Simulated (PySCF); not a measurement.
cyclobutene (C4H6), singlet, at a GFN2-xTB geometry.

Input for PySCF:
```python
from pyscf import gto, scf, ci

mol = gto.M(
    atom='''
C     0.00522404   -0.65803470    0.81160491
C     0.00258559    0.67078963    0.80110802
C    -0.00181609   -0.78077129   -0.68679068
C    -0.00489486    0.76981077   -0.69903932
H     0.01043100   -1.40624811    1.58354624
H     0.00479724    1.43111936    1.56113280
H    -0.89062366   -1.24422161   -1.11243761
H     0.88461218   -1.24076490   -1.12106160
H     0.87971347    1.22640274   -1.14055069
H    -0.89552237    1.22294603   -1.13192670
''',
    basis='cc-pvdz',
    verbose=4,
    max_memory=1800,
)

mf = scf.RHF(mol)
mf.kernel()

myci = ci.CISD(mf, frozen=4)
myci.kernel()
print('E(CISD) = %.10f' % myci.e_tot)
```

Q: What does this run give for the number of basis functions, SCF-reference HOMO energy, SCF-reference Mulliken (on the basis functions themselves) charges in atom order, SCF-reference dipole moment, SCF-reference HOMO-LUMO gap, nuclear repulsion energy?

A: 
```
Item                                                                                                                                                                   Result
--------------------------------------------------------------------------------  -------------------------------------------------------------------------------------------
number of basis functions                                                                                                                                                  86
SCF-reference HOMO energy                                                                                                                                            -9.53 eV
SCF-reference Mulliken (on the basis functions themselves) charges in atom order  C1 -0.09, C2 -0.09, C3 0.01, C4 0.01, H5 0.01, H6 0.01, H7 0.04, H8 0.04, H9 0.04, H10 0.04
SCF-reference dipole moment                                                                                                                                            0.05 D
SCF-reference HOMO-LUMO gap                                                                                                                                          14.44 eV
nuclear repulsion energy                                                                                                                                          114.1773 Eh
```
